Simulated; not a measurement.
Results of a calculation; reference values are marked as such.
Species: Tc3+. Configuration: [Kr] 4d4.

Code: a radial shooting solver on a logarithmic mesh with Libxc functionals. Model: scalar-relativistic Kohn-Sham, BLYP, spin-polarised, spherical densities, finite nucleus; open shells are filled with parallel spins first (spin-orbit coupling, left out, can overturn this in heavy ions); Fermi nuclear charge, rms radius 4.4112 fm.

Energy parts (eV):
part                       energy
total                 -116581.343
kinetic                120383.736
electron-nucleus      -279728.337
Hartree                 46247.133
exchange-correlation    -3483.874

Orbitals (lengths in bohr, moments of r in powers of bohr):
[
 {"orbital": "1s up", "occ.": "1", "eigenvalue (eV)": "-20902.54", "<r^4>": "6.518e-06"},
 {"orbital": "1s down", "occ.": "1", "eigenvalue (eV)": "-20902.55", "<r^4>": "6.518e-06"},
 {"orbital": "2s up", "occ.": "1", "eigenvalue (eV)": "-3008.769", "<r^4>": "0.001197"},
 {"orbital": "2s down", "occ.": "1", "eigenvalue (eV)": "-3008.182", "<r^4>": "0.001197"},
 {"orbital": "2p up", "occ.": "3", "eigenvalue (eV)": "-2696.367", "<r^4>": "0.0008575"},
 {"orbital": "2p down", "occ.": "3", "eigenvalue (eV)": "-2695.926", "<r^4>": "0.0008571"},
 {"orbital": "3s up", "occ.": "1", "eigenvalue (eV)": "-549.0524", "<r^4>": "0.06044"},
 {"orbital": "3s down", "occ.": "1", "eigenvalue (eV)": "-548.7392", "<r^4>": "0.06035"},
 {"orbital": "3p up", "occ.": "3", "eigenvalue (eV)": "-446.5636", "<r^4>": "0.06625"},
 {"orbital": "3p down", "occ.": "3", "eigenvalue (eV)": "-446.2104", "<r^4>": "0.06608"},
 {"orbital": "3d up", "occ.": "5", "eigenvalue (eV)": "-280.6703", "<r^4>": "0.07034"},
 {"orbital": "3d down", "occ.": "5", "eigenvalue (eV)": "-280.1267", "<r^4>": "0.06993"},
 {"orbital": "4s up", "occ.": "1", "eigenvalue (eV)": "-104.5637", "<r^4>": "2.354"},
 {"orbital": "4s down", "occ.": "1", "eigenvalue (eV)": "-101.7116", "<r^4>": "2.331"},
 {"orbital": "4p up", "occ.": "3", "eigenvalue (eV)": "-76.3316", "<r^4>": "3.649"},
 {"orbital": "4p down", "occ.": "3", "eigenvalue (eV)": "-73.3123", "<r^4>": "3.668"},
 {"orbital": "4d up", "occ.": "4", "eigenvalue (eV)": "-36.1577", "<r^4>": "12.55"},
 {"orbital": "4d down", "occ.": "0", "eigenvalue (eV)": "-33.2451", "<r^4>": "14.32"}
]

The highest occupied level is 4d up at -36.158 eV. Summed over all electrons, <r^2> = 26.13 bohr^2, which gives a Langevin (diamagnetic) susceptibility term of -20.7 x 10^-6 cm^3/mol. The density falls to 0.001 e/bohr^3 at r = 3.25 bohr. The spin density at the nucleus is -3.203 e/bohr^3 (1s -0.044, 2s -1.044, 3s 0.542, 4s -2.657). The electron density at the nucleus is 1.023e+05 e/bohr^3 (large components only). Spin moment in Bohr magnetons: 4.

The run behind this needed 0.18 s of wall time on one thread (processor not recorded).
